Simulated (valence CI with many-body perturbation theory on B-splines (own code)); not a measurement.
**Rn3+ in brief**

Computed by relativistic CI+MBPT: five valence electrons over a frozen Dirac-Fock core [Xe] 4f14 5d10, a basis of 9 s, 9 p, 8 d, 6 f, 3 g, 1 h functions for each j, with the one-electron correlation potential Σ1, the two-electron term Σ2, the three-electron term Σ3, Breit, model QED; selected CI, second order for the rest, scaled by the run's own slope (own B-spline code, finite nucleus).

No measured spectrum was set against this ion. As an estimate, levels hold to about 250 cm⁻¹ or 0.2 % of their energy and the worst to 1 %, as in measured heavy ions of charge 2 to 7; those with d or f electrons hold less well. Core correlation moves these levels by up to 12000 cm⁻¹, and in measured spectra 5 to 20 % of such shifts remained as error; rates that hang on mixing are uncertain with them. Among the levels kept, up to 850 cm⁻¹ of a level comes from second order outside the variational space, and about a tenth of that is noise between levels of different J, which matters for small intervals.

Levels are named by their leading jj configuration (3d3/2^4 stands for four electrons in 3d with j = 3/2), which in mixed levels can hold well under half, so a name can repeat and another be missing.

Rates and lifetimes use the calculated energies. Strong lines usually hold to 10 to 20 %, long lifetimes can be off by a factor of two.

(1) What is the ground level?

(2) Where does the other parity begin?

(3) Among levels below 24.724 eV, which E1 lines absorb most strongly from the ground level?

(4) Name the longest-lived excited levels whose lifetime is computed, and their main decay.

(5) What are the static dipole polarisabilities of the lowest levels?

(6) How well does LS coupling describe the low levels?

(7) What is the ionisation energy?

Results:

(1) (6s^2 6p1/2^2 6p3/2) J=3/2, composition 40 % 6s2 6p3 4S° + 37 % 6s2 6p3 2P° + 21 % 6s2 6p3 2D°, g = 1.488.

(2) At (6s^2 6p1/2^2 6d3/2) J=3/2, 14.748 eV.

(3) to (6s^2 6p1/2 6p3/2 6d3/2) J=3/2 at 58.56 nm, f = 1.16; to (6s^2 6p1/2 6p3/2 6d3/2) J=5/2 at 60.31 nm, f = 1.10; to (6s^2 6p1/2 6p3/2 6d3/2) J=1/2 at 58.37 nm, f = 0.377.

(4) (6s^2 6p1/2 6p3/2 6d5/2) J=9/2 at 19.877 eV lives 73.1 ms, mostly by E2 to (6s^2 6p1/2^2 6d5/2) J=5/2; (6s^2 6p1/2 6p3/2^2) J=5/2 at 4.599 eV lives 6.66 ms, mostly by M1 to (6s^2 6p1/2^2 6p3/2) J=3/2; (6s^2 6p1/2 6p3/2^2) J=3/2 at 3.765 eV lives 1.64 ms, mostly by M1 to (6s^2 6p1/2^2 6p3/2) J=3/2.

(5) (6s^2 6p1/2^2 6p3/2) J=3/2 10.2 (tensor -0.30); (6s^2 6p1/2 6p3/2^2) J=3/2 11.2; (6s^2 6p1/2 6p3/2^2) J=5/2 11.3; (6s^2 6p1/2 6p3/2^2) J=1/2 11.5 bohr³, of which the core gives 1.49.

(6) Among the lowest 20 levels the leading LS term, summed over configurations, holds 53 % on average. For single configurations the figures are 47 % in LS and 78 % in jj coupling. Terms mix most in the J = 5/2 level at 16.490 eV, where the leading one holds 36 %.

(7) 38.169 eV; NIST lists 36.9 ± 1.7 eV (theoretical).

The run behind this needed 15 min on one thread of Intel Xeon at 2.3 GHz. The host was shared with other jobs, which can slow a run.
